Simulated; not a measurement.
Species: the holmium ion Ho7+. Configuration: [Kr] 4d10 4f9 5s2 5p1 5d2 (not the ground configuration).

All-electron calculation, Dirac Kohn-Sham, LDA (Slater exchange, Perdew-Wang correlation), spin-unpolarised, spherical densities, point nucleus; open shells fill j = l - 1/2 first. Program: a radial shooting solver on a logarithmic mesh with Libxc functionals.

Energy parts (eV):
total: -342976.45
kinetic: 377404.25
electron-nucleus: -840718.66
Hartree: 127397.81
exchange-correlation: -7059.85

Orbitals (lengths in bohr, moments of r in powers of bohr; <r^-3> diverges for s and p1/2; r(max) is where P^2 peaks):
\begin{tabular}{lrrrrr}
orbital & occ. & eigenvalue (eV) & <r^-3> & r(max) & small-component weight \\ \hline
1s1/2 & 2 & -55502.90 & - & 0.01312 & 6.27e-02 \\
2s1/2 & 2 & -9375.237 & - & 0.07484 & 1.40e-02 \\
2p1/2 & 2 & -8931.666 & - & 0.05625 & 1.40e-02 \\
2p3/2 & 4 & -8075.572 & 11580 & 0.06238 & 1.29e-02 \\
3s1/2 & 2 & -2182.571 & - & 0.2117 & 4.47e-03 \\
3p1/2 & 2 & -1988.098 & - & 0.1991 & 4.42e-03 \\
3p3/2 & 4 & -1809.362 & 2506 & 0.2119 & 4.10e-03 \\
3d3/2 & 4 & -1474.778 & 425.6 & 0.1674 & 3.99e-03 \\
3d5/2 & 6 & -1435.694 & 373.7 & 0.1710 & 3.90e-03 \\
4s1/2 & 2 & -521.6478 & - & 0.4839 & 1.45e-03 \\
4p1/2 & 2 & -444.3451 & - & 0.4863 & 1.37e-03 \\
4p3/2 & 4 & -403.7733 & 569.4 & 0.5137 & 1.25e-03 \\
4d3/2 & 4 & -276.0488 & 83.22 & 0.5167 & 1.08e-03 \\
4d5/2 & 6 & -268.6135 & 71.91 & 0.5255 & 1.05e-03 \\
5s1/2 & 2 & -150.1719 & - & 1.089 & 3.64e-04 \\
5p1/2 & 1 & -126.0765 & - & 1.159 & 3.16e-04 \\
5p3/2 & 0 & -118.7435 & 103.8 & 1.223 & 2.91e-04 \\
4f5/2 & 6 & -113.6766 & 11.88 & 0.5089 & 7.03e-04 \\
4f7/2 & 3 & -112.4997 & 11.46 & 0.5136 & 6.92e-04 \\
5d3/2 & 2 & -83.2119 & 12.10 & 1.434 & 2.09e-04 \\
5d5/2 & 0 & -82.1347 & 10.56 & 1.456 & 2.05e-04 \\
\end{tabular}

The highest occupied level is 5d3/2 at -83.212 eV. The configuration is held as typed, so some empty levels lie below it. The density falls to 0.001 e/bohr^3 at r = 2.93 bohr. Summed over all electrons, <r^2> = 23.79 bohr^2, which gives a Langevin (diamagnetic) susceptibility term of -18.8 x 10^-6 cm^3/mol.

Cost: the calculation behind this took 0.19 s of wall time on one thread (processor not recorded).
